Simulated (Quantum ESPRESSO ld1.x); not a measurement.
Results of a calculation; reference values are marked as such.
Pu V, 90 electrons, occupied as [Xe] 4f14 5d10 5f4 6s1.5 6p6 6f0.5 (fractional occupations, a model configuration). Code: ld1.x of Quantum ESPRESSO 7.5. Model: Dirac Kohn-Sham, PBEsol, spin-unpolarised, spherical densities, point nucleus; open shells fill j = l - 1/2 first.

Normalised radial functions P(r) = r R(r) (large component), r in bohr:

r            5d3/2
0.0007353   0.0000
0.0008628   0.0001
0.001013    0.0001
0.001188    0.0001
0.001394    0.0002
0.001636    0.0002
0.00192     0.0003
0.002253    0.0005
0.002644    0.0007
0.003103    0.0010
0.003642    0.0014
0.004274    0.0021
0.005015    0.0030
0.005885    0.0044
0.006851    0.0063
0.00804     0.0092
0.009435    0.0133
0.01107     0.0193
0.01299     0.0279
0.01525     0.0401
0.01789     0.0571
0.021       0.0804
0.02464     0.1117
0.02892     0.1525
0.03394     0.2040
0.03982     0.2658
0.04673     0.3355
0.05484     0.4071
0.06436     0.4699
0.07552     0.5080
0.08863     0.5019
0.104       0.4315
0.1221      0.2835
0.1432      0.0599
0.1681     -0.2133
0.1972     -0.4829
0.2315     -0.6759
0.2716     -0.7192
0.3188     -0.5669
0.3741     -0.2249
0.439       0.2413
0.5152      0.7215
0.6045      1.0963
0.7094      1.2790
0.8325      1.2481
0.977       1.0498
1.137       0.7844
1.335       0.5058
1.566       0.2833
1.838       0.1362
2.157       0.0551
2.531       0.0183
2.97        0.0049
3.486       0.0010
4.091       0.0002
4.8         0.0000
5.633       0.0000
6.611       0.0000
7.758       0.0000
9.104       0.0000
10.68       0.0000
12.54       0.0000

5d3/2: eigenvalue -158.48 eV, 2 radial nodes at r = 0.149, 0.405 bohr, <r> = 0.823 bohr, 90 % of the charge inside 1.20 bohr.

Cost: the run behind this took 2.4 s (wall time) on one thread (processor not recorded).
